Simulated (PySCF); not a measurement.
Isomers of C5H10N2OSi, mass 142.056 u with the commonest isotopes. Method: PBE0-D3(BJ)/def2-SVP geometry optimisation, gas phase (PySCF 2.14.0). One conformer each, none proved a minimum here; rigid rotors.

Question: Order these by dipole moment, largest first.
A. `[N:1]#[C:2][Si@@H:3]([OH:4])[N:5]1[CH2:6][CH2:7][CH2:8][CH2:9]1` with C2–Si3–O4–H 53°, C2–Si3–N5–C6 151°, Si3–N5–C6–C7 173°, N5–C6–C7–C8 27°, C6–C7–C8–C9 -39°, C7–C8–C9–N5 36°
B. `[CH3:1][O:2][c:3]1[cH:4][cH:5][cH:6][n:7]1[SiH2:8][NH2:9]` with C1–O2–C3–C4 0°, C6–N7–Si8–N9 1°, N7–Si8–N9–H 74° and -77°
C. `[CH3:1][O:2][CH2:3][c:4]1[cH:5][n:6][cH:7][n:8]1[SiH3:9]` with C1–O2–C3–C4 73°, O2–C3–C4–C5 -138°

Answer: A (4.12 D), C (2.79 D), B (0.76 D).

Question: Order these by rotational constant C, largest first.
A. `[CH3:1][NH:2][Si@@H:3]([NH2:4])[c:5]1[cH:6][cH:7][cH:8][o:9]1` with C1–N2–Si3–N4 104°, N2–Si3–N4–H -83° and 127°, N2–Si3–C5–C6 26°
B. `[CH3:1][O:2][CH2:3][c:4]1[cH:5][n:6][cH:7][n:8]1[SiH3:9]` with C1–O2–C3–C4 73°, O2–C3–C4–C5 -138°
C. `[CH3:1][O:2][c:3]1[cH:4][cH:5][cH:6][n:7]1[SiH2:8][NH2:9]` with C1–O2–C3–C4 0°, C6–N7–Si8–N9 1°, N7–Si8–N9–H 74° and -77°

Answer: B (899.2 MHz), C (733.3 MHz), A (680.0 MHz).

Question: Order these by rotational constant B, largest first.
A. `[CH3:1][NH:2][Si@@H:3]([NH2:4])[c:5]1[cH:6][cH:7][cH:8][o:9]1` with C1–N2–Si3–N4 104°, N2–Si3–N4–H -83° and 127°, N2–Si3–C5–C6 26°
B. `[N:1]#[C:2][Si@@H:3]([OH:4])[N:5]1[CH2:6][CH2:7][CH2:8][CH2:9]1` with C2–Si3–O4–H 53°, C2–Si3–N5–C6 151°, Si3–N5–C6–C7 173°, N5–C6–C7–C8 27°, C6–C7–C8–C9 -39°, C7–C8–C9–N5 36°
C. `[CH3:1][O:2][c:3]1[cH:4][cH:5][cH:6][n:7]1[SiH2:8][NH2:9]` with C1–O2–C3–C4 0°, C6–N7–Si8–N9 1°, N7–Si8–N9–H 74° and -77°
D. `[CH3:1][O:2][CH2:3][c:4]1[cH:5][n:6][cH:7][n:8]1[SiH3:9]` with C1–O2–C3–C4 73°, O2–C3–C4–C5 -138°

Answer: D (1310 MHz), C (1075 MHz), B (921.4 MHz), A (862.5 MHz).

```json
{"SMILES": "COc1cccn1[SiH2]N", "point group": "–", "Ia (u·Å²)": "231.48", "Ib (u·Å²)": "469.92", "Ic (u·Å²)": "689.18", "κ": "-0.53", "μa (D)": "0.69", "μb (D)": "0.31", "μc (D)": "0.01"}
{"SMILES": "COCc1cncn1[SiH3]", "point group": "C1", "Ia (u·Å²)": "266.48", "Ib (u·Å²)": "385.65", "Ic (u·Å²)": "562.02", "κ": "-0.18", "μa (D)": "2.76", "μb (D)": "0.41", "μc (D)": "0.00"}
{"SMILES": "N#C[Si@@H](O)N1CCCC1", "point group": "C1", "Ia (u·Å²)": "218.97", "Ib (u·Å²)": "548.46", "Ic (u·Å²)": "685.49", "κ": "-0.77", "μa (D)": "3.67", "μb (D)": "1.46", "μc (D)": "1.18"}
{"SMILES": "CN[Si@@H](N)c1ccco1", "point group": "C1", "Ia (u·Å²)": "186.96", "Ib (u·Å²)": "585.96", "Ic (u·Å²)": "743.23", "κ": "-0.82", "μa (D)": "0.08", "μb (D)": "0.16", "μc (D)": "0.75"}
```

Timing: 4 timed runs behind this (PBE0-D3(BJ)/def2-SVP geometry optimisation; inputs of 19 atoms) needed 3.3 to 15 min of wall time each, on one thread of various AMD EPYC, Arm Neoverse and Intel Xeon processors. The hosts were shared, so the times are rough.
